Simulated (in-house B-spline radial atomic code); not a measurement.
Whole-atom quantities along the 14-electron series, configuration [Ne] 3s2 3p2. Breit and QED terms are first order and not part of the total energy; the density at the nucleus is averaged over the nuclear charge. Computed with a radial B-spline atomic code at the basis-set limit: Dirac-Hartree-Fock, average of the configuration, finite nuclei.

For ions that NIST doesn't list, the configuration is carried over from the isoelectronic series.

```tsv
ion	Z	E/Z² (Eh)	Σ<r²> (bohr²)	n(0)/Z³ (bohr⁻³)	Lamb diamagnetic shielding (ppm)	repulsion over attraction	Breit energy (eV)	vacuum polarisation (eV)	Dirac less non-relativistic energy (Eh)
Mt95+	109	-2.5303	0.071859	17.017	12597.4	0.021653	1437.85	-636.45	-5021.12
Ds96+	110	-2.5437	0.06993	17.992	12869.5	0.021338	1489.45	-679.32	-5263.07
Rg97+	111	-2.5575	0.068052	19.124	13152.6	0.021022	1543.01	-725.89	-5516.91
Cn98+	112	-2.5716	0.066228	20.283	13445.2	0.02071	1598.43	-775.57	-5781.89
Fl100+	114	?	?	?	?	?	?	?	?
Mc101+	115	-2.6167	0.061044	24.393	14392.8	0.019782	1777.4	-948.84	-6653.61
Lv102+	116	-2.6325	0.059408	25.939	14733.5	0.019477	1841.59	-1015.42	-6971.38
Ts103+	117	?	?	?	?	?	?	?	?
Og104+	118	-2.6659	0.056262	29.517	15460	0.018869	1977.79	-1165.48	-7653.9
```

Q: Fill in the row of Fl100+.

A: E/Z² (Eh): -2.6012; Σ<r²> (bohr²): 0.062726; n(0)/Z³ (bohr⁻³): 22.883; Lamb diamagnetic shielding (ppm): 14064.1; repulsion over attraction: 0.02009; Breit energy (eV): 1715.47; vacuum polarisation (eV): -886.52; Dirac less non-relativistic energy (Eh): -6349.32.

Q: Fill in the row of Ts103+.

A: E/Z² (Eh): -2.649; Σ<r²> (bohr²): 0.057815; n(0)/Z³ (bohr⁻³): 27.66; Lamb diamagnetic shielding (ppm): 15089.2; repulsion over attraction: 0.019172; Breit energy (eV): 1908.36; vacuum polarisation (eV): -1087.6; Dirac less non-relativistic energy (Eh): -7304.71.

Q: With what power of Z does the column «Breit energy (eV)» change over this range?

A: A fit of the logarithm of its size against log Z from Z = 109 to 118 has slope 4.02.

Cost: 18 timed runs behind this needed 0.02 to 0.83 s of wall time each (median 0.17 s), on one thread (processor not recorded).
